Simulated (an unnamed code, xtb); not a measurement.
**C5H6ClNO2: 5 structures ranked**

5 gas-phase structures of C5H6ClNO2, from a drawn sample of its isomers (lower ones may exist). Each was relaxed with GFN2-xTB; where two conformers were screened, the lower at r2SCAN-D4/def2-SVP//GFN2-xTB is listed:

A. `C=CO/C(=C\Cl)C(N)=O`, a singlet
B. `C=C(Cl)/C(=N\C)C(=O)O`, a singlet
C. `COCc1cc(Cl)on1`, a singlet
D. `CCOc1oncc1Cl`, a singlet
E. `CCOc1cc(Cl)on1`, a singlet

Question: Which do you expect lowest at r2SCAN-D4/def2-SVP//GFN2-xTB, and how would the others follow?

Answer: Calculated order at r2SCAN-D4/def2-SVP//GFN2-xTB: A (0.000), B (0.008), E (0.764), D (0.914), C (1.176) eV. Less than 1 kcal/mol parts A and B, so the order within that pair means little. CCSD(T)/def2-SVP + ΔMP2/def2-TZVPP after further relaxation puts B lowest instead.

Energies above the lowest of each column, in eV; the last columns are at r2SCAN-D4/def2-SVP geometries and were run for some of them only (a dash: not run or not comparable):

```json
{"structure": "A", "GFN2-xTB": "0.467", "HF/STO-3G": "2.218", "r2SCAN-D4/def2-SVP//GFN2-xTB": "0.000", "r2SCAN-D4/def2-SVP": "0.019", "CCSD(T)/def2-SVP + ΔMP2/def2-TZVPP": "0.192"}
{"structure": "B", "GFN2-xTB": "0.309", "HF/STO-3G": "1.863", "r2SCAN-D4/def2-SVP//GFN2-xTB": "0.008", "r2SCAN-D4/def2-SVP": "0.000", "CCSD(T)/def2-SVP + ΔMP2/def2-TZVPP": "0.000"}
{"structure": "E", "GFN2-xTB": "0.000", "HF/STO-3G": "0.016", "r2SCAN-D4/def2-SVP//GFN2-xTB": "0.764", "r2SCAN-D4/def2-SVP": "0.790", "CCSD(T)/def2-SVP + ΔMP2/def2-TZVPP": "0.949"}
{"structure": "D", "GFN2-xTB": "0.081", "HF/STO-3G": "0.000", "r2SCAN-D4/def2-SVP//GFN2-xTB": "0.914", "r2SCAN-D4/def2-SVP": "–", "CCSD(T)/def2-SVP + ΔMP2/def2-TZVPP": "–"}
{"structure": "C", "GFN2-xTB": "0.487", "HF/STO-3G": "0.345", "r2SCAN-D4/def2-SVP//GFN2-xTB": "1.176", "r2SCAN-D4/def2-SVP": "–", "CCSD(T)/def2-SVP + ΔMP2/def2-TZVPP": "–"}
```

CCSD(T)/def2-SVP + ΔMP2/def2-TZVPP puts B lowest of those it was run on; GFN2-xTB picks E, HF/STO-3G picks D. CCSD(T)/def2-SVP + ΔMP2/def2-TZVPP orders those it was run on as B (0.000), A (0.192), E (0.949) eV. Flexible structures stand in one conformer each, not always the lowest. Frequencies (GFN2-xTB) were run for A, B, E alone. The ΔMP2 step shifts differences by up to 0.157 eV, which makes them less sure. ΔMP2 is the change of the MP2 energy from the smaller to the larger basis.

Over these structures GFN2-xTB departs from r2SCAN-D4/def2-SVP//GFN2-xTB by 0.550 eV on average once a common shift is removed. The r2SCAN-D4/def2-SVP//GFN2-xTB energy: about 2.5 s on a shared host (unnamed code, xtb 6.7.1).

Hardware for the timed runs behind this: 4 threads of Arm Neoverse V1. The machines were shared with other jobs. The unnamed code was a development build.
